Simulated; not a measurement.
Relaxation of VO2F (start shape: T-shaped, trans O/O). Method: PBE0-D3(BJ)/def2-TZVP, restricted.

Input:
```yaml
crystal:
  periodic: [false, false, false]
  atoms:
    - { symbol: V, position_ang: [-0.5539, 0.0, 0.0] }
    - { symbol: O, position_ang: [-0.5539, 0.0, 2.0796] }
    - { symbol: O, position_ang: [-0.5539, 0.0, -2.0796] }
    - { symbol: F, position_ang: [1.6618, 0.0, 0.0] }
basis:
  gaussian: { orbitals: def2-TZVP }
hamiltonian:
  xc: pbe0
  dispersion: d3bj
magnetization:
  spin_polarized: false
relax:
  f_tol: 0.004
  max_steps: 150
  escape_saddle: false
```

Output:

```
[...]
mean field -32488.65091562 eV, -1193.9358995503 hartree, gradient 1.3e-5 eV, S^2 0.000000; 0 other end points of the search recorded, 0 dependent functions left out
the calculation of the forces begins
reference -32488.65095077 eV, -1193.9359008422 hartree; 24, 24 occupied and 114, 114 virtual orbitals, 965 factors
relax step   3: F+E_penalty+E_count = -32488.69914950 eV  Δ(F+E_penalty+E_count) = -3.367e0 eV  max|allowed force component| = 4.619e0 eV/Å  Δτ_max = 0.1950 Å  (53 SCF iters, accepted)
these checks for a lower state are left out or cut short: starts, cluster_reference, orbital_swaps, neighbouring_geometries, increment
integrals: 0.06 GiB planned
965 factors; their error is unknown
mean field: 0.53 GiB planned
mean field -32489.97597105 eV, -1193.9845944396 hartree, gradient 1.2e-5 eV, S^2 0.000000; 0 other end points of the search recorded, 0 dependent functions left out
the calculation of the forces begins
reference -32489.97600214 eV, -1193.9845955821 hartree; 24, 24 occupied and 114, 114 virtual orbitals, 965 factors
relax step   4: F+E_penalty+E_count = -32490.02526001 eV  Δ(F+E_penalty+E_count) = -1.326e0 eV  max|allowed force component| = 3.707e0 eV/Å  Δτ_max = 0.1968 Å  (44 SCF iters, accepted)
these checks for a lower state are left out or cut short: starts, cluster_reference, orbital_swaps, neighbouring_geometries, increment
integrals: 0.06 GiB planned
965 factors; their error is unknown
mean field: 0.52 GiB planned
mean field -32490.90511142 eV, -1194.0187397181 hartree, gradient 1.5e-5 eV, S^2 0.000000; 0 other end points of the search recorded, 0 dependent functions left out
the calculation of the forces begins
reference -32490.90514270 eV, -1194.0187408678 hartree; 24, 24 occupied and 114, 114 virtual orbitals, 965 factors
relax step   5: F+E_penalty+E_count = -32490.95422064 eV  Δ(F+E_penalty+E_count) = -9.290e-1 eV  max|allowed force component| = 1.272e0 eV/Å  Δτ_max = 0.1624 Å  (44 SCF iters, accepted)
these checks for a lower state are left out or cut short: starts, cluster_reference, orbital_swaps, neighbouring_geometries, increment
integrals: 0.06 GiB planned
965 factors; their error is unknown
mean field: 0.52 GiB planned
mean field evaluation 96: about -32491.0287 eV, gradient 2.0e-5 eV
mean field -32491.02870489 eV, -1194.0232816943 hartree, gradient 1.9e-5 eV, S^2 0.000000; 0 other end points of the search recorded, 0 dependent functions left out
the calculation of the forces begins
reference -32491.02873715 eV, -1194.0232828800 hartree; 24, 24 occupied and 114, 114 virtual orbitals, 965 factors
relax step   6: F+E_penalty+E_count = -32491.07765003 eV  Δ(F+E_penalty+E_count) = -1.234e-1 eV  max|allowed force component| = 2.626e0 eV/Å  Δτ_max = 0.1948 Å  (41 SCF iters, accepted)
these checks for a lower state are left out or cut short: starts, cluster_reference, orbital_swaps, neighbouring_geometries, increment
integrals: 0.06 GiB planned
965 factors; their error is unknown
mean field: 0.52 GiB planned
mean field -32491.12885663 eV, -1194.0269622030 hartree, gradient 1.1e-5 eV, S^2 0.000000; 0 other end points of the search recorded, 0 dependent functions left out
the calculation of the forces begins
reference -32491.12888824 eV, -1194.0269633647 hartree; 24, 24 occupied and 114, 114 virtual orbitals, 965 factors
relax step   7: F+E_penalty+E_count = -32491.17797152 eV  Δ(F+E_penalty+E_count) = -1.003e-1 eV  max|allowed force component| = 2.344e-1 eV/Å  Δτ_max = 0.0560 Å  (44 SCF iters, accepted)
these checks for a lower state are left out or cut short: starts, cluster_reference, orbital_swaps, neighbouring_geometries, increment
integrals: 0.06 GiB planned
965 factors; their error is unknown
mean field: 0.52 GiB planned
mean field -32491.12967927 eV, -1194.0269924346 hartree, gradient 1.1e-5 eV, S^2 0.000000; 0 other end points of the search recorded, 0 dependent functions left out
the calculation of the forces begins
reference -32491.12971080 eV, -1194.0269935932 hartree; 24, 24 occupied and 114, 114 virtual orbitals, 965 factors
relax step   8: F+E_penalty+E_count = -32491.17883071 eV  Δ(F+E_penalty+E_count) = -8.592e-4 eV  max|allowed force component| = 4.775e-2 eV/Å  Δτ_max = 0.0061 Å  (38 SCF iters, accepted)
these checks for a lower state are left out or cut short: starts, cluster_reference, orbital_swaps, neighbouring_geometries, increment
integrals: 0.06 GiB planned
965 factors; their error is unknown
mean field: 0.52 GiB planned
mean field -32491.12980189 eV, -1194.0269969406 hartree, gradient 1.1e-5 eV, S^2 0.000000; 0 other end points of the search recorded, 0 dependent functions left out
the calculation of the forces begins
reference -32491.12983344 eV, -1194.0269980999 hartree; 24, 24 occupied and 114, 114 virtual orbitals, 965 factors
relax step   9: F+E_penalty+E_count = -32491.17894364 eV  Δ(F+E_penalty+E_count) = -1.129e-4 eV  max|allowed force component| = 8.158e-3 eV/Å  Δτ_max = 0.0048 Å  (38 SCF iters, accepted)
these checks for a lower state are left out or cut short: starts, cluster_reference, orbital_swaps, neighbouring_geometries, increment
integrals: 0.06 GiB planned
965 factors; their error is unknown
mean field: 0.52 GiB planned
mean field evaluation 128: about -32491.1302 eV, gradient 2.3e-5 eV
mean field -32491.13021795 eV, -1194.0270122305 hartree, gradient 2.1e-5 eV, S^2 0.000000; 0 other end points of the search recorded, 0 dependent functions left out
the calculation of the forces begins
reference -32491.13024946 eV, -1194.0270133887 hartree; 24, 24 occupied and 114, 114 virtual orbitals, 965 factors
relax step  10: F+E_penalty+E_count = -32491.17938142 eV  Δ(F+E_penalty+E_count) = -4.378e-4 eV  max|allowed force component| = 7.973e-2 eV/Å  Δτ_max = 0.0214 Å  (37 SCF iters, accepted)
these checks for a lower state are left out or cut short: starts, cluster_reference, orbital_swaps, neighbouring_geometries, increment
integrals: 0.06 GiB planned
965 factors; their error is unknown
mean field: 0.52 GiB planned
mean field -32491.13545610 eV, -1194.0272047292 hartree, gradient 1.1e-5 eV, S^2 0.000000; 0 other end points of the search recorded, 0 dependent functions left out
the calculation of the forces begins
reference -32491.13548756 eV, -1194.0272058853 hartree; 24, 24 occupied and 114, 114 virtual orbitals, 965 factors
relax step  11: F+E_penalty+E_count = -32491.18469734 eV  Δ(F+E_penalty+E_count) = -5.316e-3 eV  max|allowed force component| = 2.630e-1 eV/Å  Δτ_max = 0.0673 Å  (42 SCF iters, accepted)
these checks for a lower state are left out or cut short: starts, cluster_reference, orbital_swaps, neighbouring_geometries, increment
integrals: 0.06 GiB planned
965 factors; their error is unknown
mean field: 0.52 GiB planned
mean field -32491.15764531 eV, -1194.0280201674 hartree, gradient 9.7e-6 eV, S^2 0.000000; 0 other end points of the search recorded, 0 dependent functions left out
the calculation of the forces begins
reference -32491.15767694 eV, -1194.0280213299 hartree; 24, 24 occupied and 114, 114 virtual orbitals, 965 factors
relax step  12: F+E_penalty+E_count = -32491.20705500 eV  Δ(F+E_penalty+E_count) = -2.236e-2 eV  max|allowed force component| = 2.898e-2 eV/Å  Δτ_max = 0.1317 Å  (42 SCF iters, accepted)
these checks for a lower state are left out or cut short: starts, cluster_reference, orbital_swaps, neighbouring_geometries, increment
integrals: 0.06 GiB planned
965 factors; their error is unknown
mean field: 0.52 GiB planned
mean field -32491.15790375 eV, -1194.0280296650 hartree, gradient 1.0e-5 eV, S^2 0.000000; 0 other end points of the search recorded, 0 dependent functions left out
the calculation of the forces begins
reference -32491.15793539 eV, -1194.0280308279 hartree; 24, 24 occupied and 114, 114 virtual orbitals, 965 factors
relax step  13: F+E_penalty+E_count = -32491.20733961 eV  Δ(F+E_penalty+E_count) = -2.846e-4 eV  max|allowed force component| = 3.097e-3 eV/Å  Δτ_max = 0.0108 Å  (37 SCF iters, accepted)
integrals: 0.06 GiB planned
965 factors; their error is unknown
mean field: 0.52 GiB planned
mean field evaluation 160: about -31961.0049 eV, gradient 5.7e2 eV
mean field -32491.15790375 eV, -1194.0280296650 hartree, gradient 1.7e-5 eV, S^2 0.000000; 1 other end points of the search recorded, 0 dependent functions left out
the calculation of the forces begins
reference -32491.15793539 eV, -1194.0280308279 hartree; 24, 24 occupied and 114, 114 virtual orbitals, 965 factors
Total energy: -32491.20737125 eV, -1194.0298475620 hartree
Atom 0 at    -0.014082    -0.236200    -0.000000 Å, force    -0.002489    -0.003097    -0.000000 eV/Å
Atom 1 at    -0.849363     0.078858     1.291726 Å, force     0.002054     0.000890    -0.001245 eV/Å
Atom 2 at    -0.849363     0.078858    -1.291726 Å, force     0.002054     0.000890     0.001245 eV/Å
Atom 3 at     1.712908     0.078485     0.000000 Å, force    -0.001619     0.001317     0.000000 eV/Å
Dipole moment:     0.108161    -0.552838    -0.000000 e Å
```

Vibrations at the relaxed geometry, end of the output:

```
these checks for a lower state are left out or cut short: stability, starts, cluster_reference, orbital_swaps, neighbouring_geometries, increment
integrals: 0.06 GiB planned
965 factors; their error is unknown
mean field: 0.52 GiB planned
mean field -32491.15790071 eV, -1194.0280295532 hartree, gradient 2.1e-6 eV, S^2 0.000000; 0 other end points of the search recorded, 0 dependent functions left out
the calculation of the forces begins
reference -32491.15793234 eV, -1194.0280307155 hartree; 24, 24 occupied and 114, 114 virtual orbitals, 965 factors
Total energy: -32491.20737542 eV, -1194.0298477155 hartree
Atom 0 at    -0.014082    -0.236200     0.000000 Å, force    -0.002420    -0.003059     0.000000 eV/Å
Atom 1 at    -0.849363     0.078858     1.291726 Å, force     0.002038     0.000882    -0.001184 eV/Å
Atom 2 at    -0.849363     0.078858    -1.291726 Å, force     0.002038     0.000882     0.001184 eV/Å
Atom 3 at     1.712908     0.078485     0.000000 Å, force    -0.001656     0.001295     0.000000 eV/Å
Dipole moment:     0.108161    -0.552838     0.000000 e Å
Vibrations: 144.02 250.82 385.61 749.22 1109.48 1117.91 cm⁻¹, zero-point energy 0.232908 eV
```

Outcome: the intended bonds are there, in a shape that is pyramidal, angles summing to 349°; minimum. The run left the plane of its flat start without a push: numerical noise or an electronic solution of lower symmetry broke it. Bonds are judged by distance (1.2 times the sum of covalent radii, 1.32 for bridging hydrogen, 1.5 where pieces are held stiffly; atoms across a flat four-ring of two O, N, S or halogen bridges, and doubly bridged s-block atoms, are not joined).
